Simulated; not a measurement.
Input (RPA@PBE/def2-TZVPP):

Input:
```yaml
crystal:
  periodic: [false, false, false]
  atoms:
    - {symbol: Te, position_ang: [-0.03613614, -0.98424044, 0.78497496]}
    - {symbol: I, position_ang: [0.19657439, 1.30204273, -0.71544716]}
    - {symbol: N, position_ang: [-1.03270065, -2.27319276, -0.24788821]}
    - {symbol: H, position_ang: [-1.31045855, -1.91541269, -1.16478127]}
basis:
  gaussian:
    orbitals: def2-TZVPP
hamiltonian:
  xc: pbe
magnetization: {spin_polarized: true, initial_magnetization: 1}
correlation: {method: rpa, electrons: outside_noble_gas}
```

End of the output:

```
integrals: 0.18 GiB planned
1233 factors; integrals over basis functions are off by at most 6.9e-4 eV
mean field: 0.53 GiB planned
mean field evaluation 1: about -16881.8588 eV, gradient 6.1e1 eV
mean field evaluation 2: about -16881.8575 eV, gradient 6.1e1 eV
mean field evaluation 4: about -16892.6824 eV, gradient 3.2e1 eV
mean field evaluation 8: about -16898.6061 eV, gradient 1.1e0 eV
mean field evaluation 16: about -16898.6109 eV, gradient 2.4e-3 eV
mean field evaluation 32: about -16897.2410 eV, gradient 5.3e-6 eV
mean field evaluation 64: about -16859.3370 eV, gradient 3.3e1 eV
mean field -16898.61087662 eV, -621.0124954260 hartree, gradient 6.9e-6 eV, S^2 0.754181; 3 other end points of the search recorded, 0 dependent functions left out
19 core orbitals not correlated
reference -16834.00739089 eV, -618.6383611152 hartree; 10, 9 occupied and 116, 117 virtual orbitals, 1233 factors
Total energy: -16855.32769899 eV, -619.4218679863 hartree
```

It need not be the lowest isomer of its formula.
